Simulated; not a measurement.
A made-up structure of CH$_{2}$Cl$_{2}$Si, closed shell:

Si1  (-0.467, 0.904, -0.192)
C2  (0.403, -0.780, 0.165)
Cl3  (0.237, -1.693, 1.852)
Cl4  (1.501, -1.674, -1.138)
H5  (-0.281, 1.630, -1.660)
H6  (-1.394, 1.613, 0.973)
(Å)

It is relaxed with PBE-D4/def2-SVP and then PBE0-D4/def2-TZVP. Atoms count as bonded within 1.22 times the sum of their covalent radii (H–H: 0.88 Å). The end point is not checked to be a true minimum.

(1) Does its bonding change? (A judgement: the text doesn't fix the answer.)

Results:

(1) By the calculation: No: no bond forms or breaks.

Where it ends: The first stage lowers the energy by 1.41 eV in 5 steps. It ends as CH₂Cl₂Si ([SiH2][C]([Cl])[Cl]):
```json
{"atom": "Si1", "x (Å)": "-0.4169", "y (Å)": "0.8073", "z (Å)": "-0.1710"}
{"atom": "C2", "x (Å)": "0.3596", "y (Å)": "-0.6964", "z (Å)": "0.1475"}
{"atom": "Cl3", "x (Å)": "0.2120", "y (Å)": "-1.5118", "z (Å)": "1.6533"}
{"atom": "Cl4", "x (Å)": "1.3405", "y (Å)": "-1.4945", "z (Å)": "-1.0165"}
{"atom": "H5", "x (Å)": "-0.2507", "y (Å)": "1.4553", "z (Å)": "-1.4823"}
{"atom": "H6", "x (Å)": "-1.2445", "y (Å)": "1.4401", "z (Å)": "0.8689"}
```

Labels in which every atom is bracketed show which atoms are joined, not bond orders.

For scale, one of the runs: PBE0-D4/def2-TZVP relaxation, 154 basis functions, launched by `dft run in.yaml --threads 2 --pin off --events-out ev --progress --plain --max-ram 4352MiB`. Hardware: 2 CPU threads of an Arm Neoverse V2, shared host. Wall time about 16 s.
